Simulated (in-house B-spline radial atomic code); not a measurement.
Ionisation energies along the 39-electron series, configuration [Kr] 4d3, as differences of self-consistent energies. Dirac energy differences include first-order Breit, QED and recoil terms. NIST's values go from ground level to ground level; the uncertainty of those that are theory runs from under 0.1 % in few-electron ions to several per cent in heavy many-electron ones. Computed with an all-electron radial atomic-structure program (B-spline basis): Dirac-Hartree-Fock, average of the configuration, finite nuclei.

```csv
ion,configuration after,ionisation energy (eV),IE/(q+1)² (eV),Breit and QED recoil part (eV),tabulated value (eV),tabulated kind,computed minus tabulated (eV)
Ac50+,[Kr] 4d2,2803.8,1.078,-1.8034,2833,tabulated theory,-29
Th51+,[Kr] 4d2,2905.1,1.0744,-1.9049,2935,tabulated theory,-30
Pa52+,[Kr] 4d2,?,?,?,?,tabulated theory,?
U53+,[Kr] 4d2,3113.2,1.0676,-2.1187,3147,tabulated theory,-34
Np54+,[Kr] 4d2,3219.9,1.0644,-2.2312,3255,tabulated theory,-35
Pu55+,[Kr] 4d2,3328.4,1.0614,-2.3477,3366,tabulated theory,-38
Am56+,[Kr] 4d2,?,?,?,?,tabulated theory,?
Cm57+,[Kr] 4d2,3550.8,1.0555,-2.5922,3593,tabulated theory,-42
Bk58+,[Kr] 4d2,3664.8,1.0528,-2.7206,3709,tabulated theory,-44
Cf59+,[Kr] 4d2,3780.5,1.0501,-2.853,3828,tabulated theory,-47
Es60+,[Kr] 4d2,3898.1,1.0476,-2.9897,3947,tabulated theory,-49
Fm61+,[Kr] 4d2,4017.4,1.0451,-3.1306,4070,tabulated theory,-53
Md62+,[Kr] 4d2,4138.6,1.0427,-3.2759,4194,tabulated theory,-55
No63+,[Kr] 4d2,4261.6,1.0404,-3.4255,4320,tabulated theory,-58
Lr64+,[Kr] 4d2,?,?,?,?,tabulated theory,?
Rf65+,[Kr] 4d2,4513.2,1.0361,-3.7383,4580,tabulated theory,-67
Db66+,[Kr] 4d2,4641.7,1.034,-3.9016,4710,tabulated theory,-68
Sg67+,[Kr] 4d2,4772.0,1.032,-4.0696,4840,tabulated theory,-68
Bh68+,[Kr] 4d2,4904.2,1.0301,-4.2423,4980,tabulated theory,-76
```

**Question.** Fill in the row of Pa52+.

**Answer.** ionisation energy (eV): 3008.3; IE/(q+1)² (eV): 1.0709; Breit and QED recoil part (eV): -2.0099; tabulated value (eV): 3040; computed minus tabulated (eV): -32.

**Question.** Fill in the row of Am56+.

**Answer.** ionisation energy (eV): 3438.7; IE/(q+1)² (eV): 1.0584; Breit and QED recoil part (eV): -2.468; tabulated value (eV): 3479; computed minus tabulated (eV): -40.

**Question.** Fill in the row of Lr64+.

**Answer.** ionisation energy (eV): 4386.5; IE/(q+1)² (eV): 1.0382; Breit and QED recoil part (eV): -3.5797; tabulated value (eV): 4448; computed minus tabulated (eV): -62.

Where a p, d or f electron is removed, the computed value is a mean over both j, so part of the spin-orbit splitting enters the gap to the tabulated one, beside averaging over terms, missing correlation and the tabulated value's own uncertainty.

Timing: 38 timed runs behind this needed 0.31 to 1.2 s of wall time each (median 0.72 s), on one thread (processor not recorded).
